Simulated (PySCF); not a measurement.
## How exact exchange moves a shielding

Molecule: SMILES CO[Si@@H](O)[SeH], CH$_{6}$O$_{2}$SeSi.

Mapped SMILES: `[CH3:1][O:2][Si@@H:3]([OH:4])[SeH:5]`; H(Xn) means a hydrogen on atom n.

GIAO shieldings (ppm, equivalent atoms averaged) in PySCF 2.14 on the PBE0-D3(BJ)/def2-SVP geometry, basis pcSseg-2, gas phase, non-relativistic:

| functional | exact exchange (%) | σ(C1) | σ(O4) | σ(O2) | σ(Si3) |
| --- | --- | --- | --- | --- | --- |
| BLYP | 0 | 119.6 | 225.7 | 265.2 | 327.3 |
| BP86 | 0 | 123.9 | 228.1 | 269.5 | 335.0 |
| PBE | 0 | 124.3 | 227.3 | 269.1 | 335.6 |
| B3LYP | 20 | 125.3 | 236.0 | 278.2 | 341.2 |
| PBE0 | 25 | 130.7 | 240.2 | 284.6 | 353.2 |
| mPW1PW91 | 25 | 130.0 | 240.6 | 284.5 | 352.6 |
| HF | 100 | 143.0 | 265.6 | 315.5 | 404.8 |

Q: Fit each shielding as a line in the percentage of exact exchange.

A: σ(C1) = 123.1 + 0.21 x (rms 2.0 ppm); σ(O4) = 228.3 + 0.39 x (rms 1.8 ppm); σ(O2) = 269.4 + 0.48 x (rms 2.4 ppm); σ(Si3) = 332.3 + 0.73 x (rms 3.5 ppm). The functionals also differ in their semilocal parts, which the line can't hold; Hartree–Fock has no correlation at all.

Q: What does the line predict for BHandHLYP (50 %), and what does the run give?

A: σ(C1): 133.6 predicted, 132.4 computed; σ(O4): 247.8 predicted, 248.3 computed; σ(O2): 293.4 predicted, 294.0 computed; σ(Si3): 368.8 predicted, 363.1 computed ppm.

Run times: 8 timed runs behind this (inputs of 11 atoms) needed 34 to 58 s of wall time each (median 45 s), on one thread of Arm Neoverse V1. For example: HF/pcSseg-2 NMR shielding, 34 s; B3LYP/pcSseg-2 NMR shielding, 39 s; BHandHLYP/pcSseg-2 NMR shielding, 44 s; PBE0/pcSseg-2 NMR shielding, 47 s; BLYP/pcSseg-2 NMR shielding, 55 s; BP86/pcSseg-2 NMR shielding, 58 s. Each time covers all that its run computed. The hosts were shared with other jobs.
